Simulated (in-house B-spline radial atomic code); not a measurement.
Radial electron density of the neptunium ion Np⁵⁺, [Kr] 4d10 4f14 5s2 (5p1/2)1 (5p3/2)4 5d10 5f3 6s2 6p6. Computed with a radial B-spline atomic code at the basis-set limit: Dirac-Hartree-Fock, average of the jj configuration, Fermi nucleus of rms radius 5.74355 fm.

Columns: r (bohr), 4πr²n(r) (electrons per bohr), bar.

```
0.000267    3.766 #
0.000332    5.219 #
0.000413    7.181 ##
0.000513     9.79 ##
0.000638    13.27 ###
0.000793    17.85 ####
0.000985    23.78 ######
 0.00122    31.26 ########
 0.00152    40.92 ##########
 0.00189    52.68 #############
 0.00235    66.67 ################
 0.00292    82.55 ####################
 0.00363    99.66 ########################
 0.00451    116.6 ############################
 0.00561    131.3 ################################
 0.00697    141.5 ###################################
 0.00866    145.1 ###################################
  0.0108    141.5 ###################################
  0.0134    133.6 #################################
  0.0166    127.3 ###############################
  0.0207    129.6 ################################
  0.0257    144.5 ###################################
  0.0319    166.2 #########################################
  0.0397    180.2 ############################################
  0.0493    173.8 ##########################################
  0.0613    153.9 ######################################
  0.0762    146.1 ####################################
  0.0947    162.5 ########################################
   0.118    175.7 ###########################################
   0.146    152.9 #####################################
   0.182    115.2 ############################
   0.226    111.9 ###########################
   0.281    127.4 ###############################
   0.349    109.7 ###########################
   0.434    67.31 ################
   0.539    43.54 ###########
    0.67     38.1 #########
   0.833    29.95 #######
    1.04    19.45 #####
    1.29    13.36 ###
     1.6    8.946 ##
    1.99    4.407 #
    2.47    1.378 
    3.07   0.2412 
    3.82  0.02075 
    4.74 0.0007926 
    5.89 1.043e-05
```

On this grid the curve has 4 maxima, near 0.00866, 0.0397, 0.118, 0.281 bohr.

The 5f5/2 radial function P(r) = rR(r), positive near the nucleus, with its small component Q(r) (sign convention: Q ≈ (P' + κP/r)/2c):

```tsv
r (bohr)	P	Q
0.0207	0.002076	0.002109
0.0319	0.00857	0.005698
0.0493	0.03225	0.01354
0.0762	0.1034	0.02636
0.118	0.2621	0.03823
0.182	0.4631	0.03487
0.281	0.4529	0.01059
0.434	-0.04241	-0.01484
0.67	-0.7592	-0.01966
1.04	-0.998	-0.009486
1.6	-0.642	-0.001831
2.47	-0.2101	0.0001557
3.82	-0.02627	8.179e-05
```

Run time: the run behind this took 1.4 s (wall time) on one thread (processor not recorded).
